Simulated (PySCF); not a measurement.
C2H9BN2O, SMILES N(C)(C)B(O)N. Atoms are numbered in the order given.

```xyz
15

B     -0.4341    -0.1114    -0.6522
O     -0.5857    -1.3529    -1.2519
H     -0.3467    -2.0785    -0.6697
N     -1.0963     0.9836    -1.2814
H     -1.6397     0.8228    -2.1188
H     -0.8503     1.9509    -1.1315
N      0.3323     0.0569     0.5535
C      1.2801    -0.9205     1.0344
C      0.3050     1.2775     1.3253
H      2.2948    -0.4875     1.1302
H      1.0023    -1.3244     2.0282
H      1.3635    -1.7644     0.3333
H      0.2129     1.0587     2.4058
H      1.2210     1.8886     1.1928
H     -0.5641     1.8887     1.0437
```

Geometry: ωB97X-D3(BJ)/def2-SVP. Other conformers were not sampled.

Level of theory: CAM-B3LYP/def2-TZVP (PySCF).

ESP charges are fitted to the potential on shells at 1.4 to 2.0 van der Waals radii. Atomic charges (e):

```csv
atom,meta-Löwdin,Mulliken,ESP fit,IAO,Löwdin
B1,0.35,0.28,0.62,0.45,-0.97
O2,-0.56,-0.46,-0.67,-0.59,0.15
H3,0.34,0.30,0.40,0.36,0.19
N4,-0.53,-0.54,-1.12,-0.64,0.01
H5,0.24,0.23,0.45,0.27,0.18
H6,0.23,0.22,0.40,0.26,0.17
N7,-0.24,-0.12,0.04,-0.32,0.17
C8,-0.22,-0.30,-0.54,-0.28,-0.30
C9,-0.22,-0.30,-0.51,-0.28,-0.29
H10,0.10,0.12,0.17,0.13,0.11
H11,0.10,0.12,0.15,0.12,0.11
H12,0.10,0.10,0.15,0.13,0.12
H13,0.10,0.12,0.16,0.13,0.11
H14,0.09,0.12,0.15,0.12,0.11
H15,0.11,0.12,0.16,0.14,0.12
```

Computed Mayer and Wiberg (Löwdin basis) orders of the bonds:
| bond | Mayer | Wiberg |
|---|---|---|
| B1–O2 | 1.24 | 1.88 |
| O2–H3 | 0.89 | 0.96 |
| B1–N4 | 1.24 | 1.73 |
| N4–H5 | 0.92 | 0.90 |
| N4–H6 | 0.93 | 0.91 |
| B1–N7 | 1.25 | 1.47 |
| N7–C8 | 0.94 | 1.28 |
| N7–C9 | 0.93 | 1.27 |
| C8–H10 | 0.97 | 0.91 |
| C8–H11 | 0.97 | 0.92 |
| C8–H12 | 0.99 | 0.90 |
| C9–H13 | 0.97 | 0.91 |
| C9–H14 | 0.97 | 0.92 |
| C9–H15 | 0.98 | 0.90 |
